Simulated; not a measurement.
Effect of the nuclear size on neutral flerovium, [Rn] 5f14 6d10 7s2 7p2. All-electron calculation, Dirac Kohn-Sham, BLYP, spin-unpolarised, spherical densities, finite nucleus; open shells fill j = l - 1/2 first; Fermi nuclear charge, rms radius 6.1 fm. Program: a radial shooting solver on a logarithmic mesh with Libxc functionals. The rms radius is varied about that value; shifts are against it.

| rms radius (fm) | total energy shift (eV) | density at nucleus (e/bohr^3) | 1s1/2 shift (meV) | 2s1/2 shift (meV) | 5p1/2 shift (meV) | 6s1/2 shift (meV) | 6p1/2 shift (meV) | 7s1/2 shift (meV) | 7p1/2 shift (meV) |
|---|---|---|---|---|---|---|---|---|---|
| 5.4505 | -671 | 4.687e+07 | -236000 | -51600 | -206 | -269 | -38.0 | -31.2 | 0.678 |
| 5.7252 | -389 | 4.467e+07 | -137000 | -29900 | -120 | -156 | -22.1 | -18.1 | 0.392 |
| 6.1036 | 0 | 4.197e+07 | 0.000 | 0.000 | 0.000 | 0.000 | 0.000 | 0.000 | 0.000 |
| 6.6102 | 522 | 3.883e+07 | 184000 | 40100 | 161 | 209 | 29.8 | 24.2 | -0.521 |
| 7.3731 | 1310 | 3.489e+07 | 461000 | 101000 | 406 | 523 | 75.0 | 60.5 | -1.30 |

Slopes of the eigenvalues against <r^2> in GHz/fm^2, as finite differences over the two radii next to the reference (eigenvalue slopes, not the field-shift constants of lines): 1s1/2 7100000, 2s1/2 1550000, 5p1/2 6220, 6s1/2 8080, 6p1/2 1150, 7s1/2 935, 7p1/2 -20.2.

Cost: 5 timed runs behind this took 0.31 to 0.33 s of wall time each (median 0.31 s), on one thread (processor not recorded).
